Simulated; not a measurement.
Results of a calculation; reference values are marked as such.
Effect of the nuclear size on the berkelium ion Bk2+, [Rn] 5f9. Level of theory: Dirac Kohn-Sham, exchange-only LDA, spin-unpolarised, spherical densities, finite nucleus; open shells fill j = l - 1/2 first; Fermi nuclear charge, rms radius 5.82 fm (a radial shooting solver on a logarithmic mesh with Libxc functionals). The rms radius is varied about that value; shifts are against it.

| rms radius (fm) | total energy shift (eV) | density at nucleus (e/bohr^3) | 1s1/2 shift (meV) | 2s1/2 shift (meV) | 5p1/2 shift (meV) | 6s1/2 shift (meV) | 6p1/2 shift (meV) | 5f7/2 shift (meV) | 7s1/2 (empty) shift (meV) |
|---|---|---|---|---|---|---|---|---|---|
| 4.9372 | -166 | 1.045e+07 | -63200 | -11300 | -16.1 | -39.4 | -2.73 | 2.25 | -5.48 |
| 5.2687 | -104 | 1.003e+07 | -39800 | -7080 | -10.1 | -24.8 | -1.72 | 1.42 | -3.45 |
| 5.8153 | 0 | 9.41e+06 | 0.000 | 0.000 | 0.000 | 0.000 | 0.000 | 0.000 | 0.000 |
| 6.2514 | 85.9 | 8.983e+06 | 32700 | 5830 | 8.38 | 20.4 | 1.42 | -1.17 | 2.84 |
| 6.8155 | 200 | 8.497e+06 | 76300 | 13600 | 19.6 | 47.5 | 3.32 | -2.72 | 6.61 |

Slopes of the eigenvalues against <r^2> in GHz/fm^2, as finite differences over the two radii next to the reference (eigenvalue slopes, not the field-shift constants of lines): 1s1/2 1550000, 2s1/2 276000, 5p1/2 395, 6s1/2 965, 6p1/2 67.1, 5f7/2 -55.3, 7s1/2 (empty) 134.

Time and hardware: 5 timed runs behind this took 0.22 to 0.24 s of wall time each (median 0.22 s), on one thread (processor not recorded).
